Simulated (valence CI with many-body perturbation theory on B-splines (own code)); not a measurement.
# Ts CV in brief

Calculated by configuration interaction combined with many-body perturbation theory (CI+MBPT): three valence electrons over a frozen Dirac-Fock core [Ne], a basis of 11 s, 11 p, 9 d, 7 f, 5 g, 2 h, 1 i functions for each j, with the one-electron correlation potential Σ1 (screened to all orders), the two-electron term Σ2, the three-electron term Σ3, Breit, model QED; selected single and double excitations, second order for the rest (own B-spline code, finite nucleus).

The last digits are not significant, and no measured levels were compared; by estimate large intervals hold to a few tenths of a per cent, small ones and those within an open d or f shell to about a per cent. The start configuration was taken from a lighter ion of the sequence.

Levels are named by their leading jj configuration (3d3/2^4 stands for four electrons in 3d with j = 3/2), which in mixed levels can hold well under half, so a name can repeat and another be missing.

Rates and lifetimes use the calculated energies. Strong lines usually hold to 10 to 20 %, long lifetimes can be off by a factor of two.

Problem. What is the ground level?

Solution. (3s^2 3p1/2) J=1/2, composition 100 % 3s2 3p 2P°, g = 0.605.

Problem. How well does LS coupling describe the low levels?

Solution. Among the lowest 20 levels the leading LS term, summed over configurations, holds 60 % on average. For single configurations the figures are 57 % in LS and 94 % in jj coupling. Terms mix most in the J = 3/2 level at 4673.7 eV, where the leading one holds 37 %.

Problem. Where does the other parity begin?

Solution. At (3s 3p1/2^2) J=1/2, 326.6 eV.

Problem. Among levels below 9956.8 eV, which E1 lines absorb most strongly from the ground level?

Solution. to (3s^2 3d3/2) J=3/2 at 0.2851 nm, f = 1.14; to (3s 3p1/2 3p3/2) J=1/2 at 0.2903 nm, f = 0.433; to (3s 3p1/2 3p3/2) J=3/2 at 0.2919 nm, f = 0.193.

Problem. What are the static dipole polarisabilities of the lowest levels?

Solution. (3s^2 3p1/2) J=1/2 0.000211 bohr³, of which the core gives 5.07e-06.

Problem. What is the ionisation energy?

Solution. 22239 eV.

Timing: the calculation behind this took 1.8 min of wall time on one thread of Intel Xeon at 2.8 GHz (Skylake/Cascade Lake). The host was shared with other jobs.
